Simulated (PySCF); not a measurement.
PySCF was given this input:
```python
from pyscf import gto, scf, dft

mol = gto.Mole()
mol.atom = '''
    C     2.64458062   -0.07007123   -0.50424723
    C     1.27771519   -0.51430764   -0.10971693
    O     0.97500393   -1.63455360    0.19351909
    C     0.26308705    0.61217752   -0.12236214
    C    -1.02131824    0.41375702    0.10047826
    C    -1.78790725   -0.79679226    0.40481506
    O    -1.94310342    1.60821276   -0.01702034
    H     3.00870030    0.68375893    0.19237984
    H     2.62323352    0.37501649   -1.49781951
    H     3.32287322   -0.91875363   -0.50205637
    H     0.66189802    1.59041510   -0.34740887
    H    -2.57226957   -0.95889696   -0.33442828
    H    -2.24194258   -0.74717110    1.39512987
    H    -1.10457305   -1.64787516    0.38781835
    H    -1.48532732    2.46578543    0.11264879
    H    -2.72474057    1.49986742    0.56794391
'''
mol.basis = 'sto-3g'
mol.charge = 1
mol.verbose = 4
mol.build()

mf = dft.RKS(mol)
mf.xc = 'scan'
mf.kernel()
```

**Question.** Predict the nuclear repulsion energy from SCAN/STO-3G (PySCF).

**Answer.** 302.9672 Eh

**Question.** Estimate the total energy that SCAN/STO-3G returns for this input.

**Answer.** -341.5549 Eh

**Question.** Predict the HOMO-LUMO gap from SCAN/STO-3G.

**Answer.** 2.96 eV

**Question.** Give the number of basis functions at the level SCAN/STO-3G.

**Answer.** 44

**Question.** What HOMO energy does SCAN/STO-3G give?

**Answer.** -7.76 eV

**Question.** Estimate the Mulliken (on the basis functions themselves) charges in atom order that SCAN/STO-3G returns for this input.

**Answer.** C1 -0.26, C2 0.21, O3 -0.16, C4 -0.10, C5 0.13, C6 -0.27, O7 -0.19, H8 0.11, H9 0.11, H10 0.12, H11 0.12, H12 0.13, H13 0.12, H14 0.16, H15 0.37, H16 0.37
